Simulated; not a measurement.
Family: metal phthalocyanines. Gas-phase values, no solvent. Each species was relaxed from one start; no search for lower structures was made at this level. Multiplicities of some members were assumed. In the def2 sets, heavy atoms carry core potentials.

The charge on the central atom (Mulliken) from two functionals at the same geometries (PBE-D3(BJ)/def2-SVP), both: PBE-D3(BJ)/def2-SVP and PBE0-D3(BJ)/def2-SVP.

```json
[
 {"species": "Pd, multiplicity 1", "PBE0-D3(BJ)/def2-SVP (e)": "0.55"},
 {"species": "chloroaluminium, multiplicity 1 (chloroaluminium phthalocyanine)", "PBE0-D3(BJ)/def2-SVP (e)": "1.01"},
 {"species": "chlorogallium, multiplicity 1 (chlorogallium phthalocyanine)", "PBE0-D3(BJ)/def2-SVP (e)": "0.90"},
 {"species": "tin(II), multiplicity 1 (tin(II) phthalocyanine)", "PBE0-D3(BJ)/def2-SVP (e)": "0.83"}
]
```

Problem. What does PBE-D3(BJ)/def2-SVP give for each?

Solution. 
- Pd, multiplicity 1: 0.38
- chloroaluminium, multiplicity 1 (chloroaluminium phthalocyanine): 0.84
- chlorogallium, multiplicity 1 (chlorogallium phthalocyanine): 0.68
- tin(II), multiplicity 1 (tin(II) phthalocyanine): 0.70
Over these rows, drawn at random from the members with no instability flagged (it was tested for open shells, ions and some series alone), PBE minus PBE0-D3(BJ): mean -0.17 e, from -0.22 e to -0.13 e.
